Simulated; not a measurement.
Harmonic frequencies (cm⁻¹) at PBE0-D4/def2-TZVP from the program: 55, 169, 231, 265, 336, 388, 556, 661, 714, 812, 851, 872, 921, 962, 1000, 1068, 1095, 1265, 1349, 1467, 1662, 2248, 3009, 3079, 3525, 3604, 3753.

Each molecule was computed in one conformer, which needn't be the lowest.

Q: Which molecule is it?
A. `NC[SiH](O)F`
B. `N[SiH2]OCF`
C. `NCO[SiH2]F`
D. `N[SiH](F)CO`

A: A.

Wall-clock times of runs on species here: PBE0-D4/def2-TZVP vibrational analysis (4 runs), 67 s to 2.6 min each. They ran on 4 threads of various AMD EPYC and Arm Neoverse processors. Shared hosts; development build.
